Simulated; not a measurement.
The numbers below are computed, except where a source is named.
Initial-state core-level shifts of the seaborgium ion Sg+ when its valence configuration changes from [Rn] 5f14 6d3 7s2. Level of theory: scalar-relativistic Kohn-Sham, r2SCAN, spin-polarised, spherical densities, finite nucleus; open shells are filled with parallel spins first (spin-orbit coupling, left out, can overturn this in heavy ions); meta-GGA in the generalised Kohn-Sham scheme; Fermi nuclear charge, rms radius 5.97 fm (estimated from 0.836 A^(1/3) + 0.57 fm) (a radial shooting solver on a logarithmic mesh with Libxc functionals). Shifts are changes of the shell-averaged eigenvalues in eV (positive: less bound); the change of the density at the nucleus, which sets a Mossbauer isomer shift, is in e/bohr^3, on a base of 2.34e+07.

[
 {"valence": "5f13 6d3 7s2 7p1", "3d": "-12.113", "5d": "-10.822", "6s": "-8.187", "6p": "-6.597", "density at nucleus": "+679"},
 {"valence": "5f14 6d3.5 7s1.5", "3d": "+0.987", "5d": "+0.986", "6s": "+0.974", "6p": "+0.876", "density at nucleus": "-430"},
 {"valence": "5f14 6d3 7s1 7p1", "3d": "-1.766", "5d": "-1.771", "6s": "-1.808", "6p": "-1.755", "density at nucleus": "-771"},
 {"valence": "5f14 6d3 7p2", "3d": "-3.659", "5d": "-3.660", "6s": "-3.698", "6p": "-3.586", "density at nucleus": "-1700"},
 {"valence": "5f12 6d3 7s2 7p2", "3d": "-24.628", "5d": "-21.795", "6s": "-16.327", "6p": "-13.109", "density at nucleus": "+1405"},
 {"valence": "5f14 6d1 7s2 7p2", "3d": "-7.813", "5d": "-7.779", "6s": "-7.721", "6p": "-7.076", "density at nucleus": "+360"},
 {"valence": "5f14 6d2.5 7s0.5 7p2", "3d": "-4.592", "5d": "-4.590", "6s": "-4.621", "6p": "-4.388", "density at nucleus": "-1212"},
 {"valence": "5f12 6d3 7p4", "3d": "-28.296", "5d": "-25.439", "6s": "-19.962", "6p": "-16.584", "density at nucleus": "-808"},
 {"valence": "5f14 6d2 7s2 7p1", "3d": "-3.940", "5d": "-3.929", "6s": "-3.914", "6p": "-3.620", "density at nucleus": "+174"}
]

Time and hardware: 10 timed runs behind this took 0.3 to 0.36 s of wall time each (median 0.32 s), on one thread (processor not recorded).
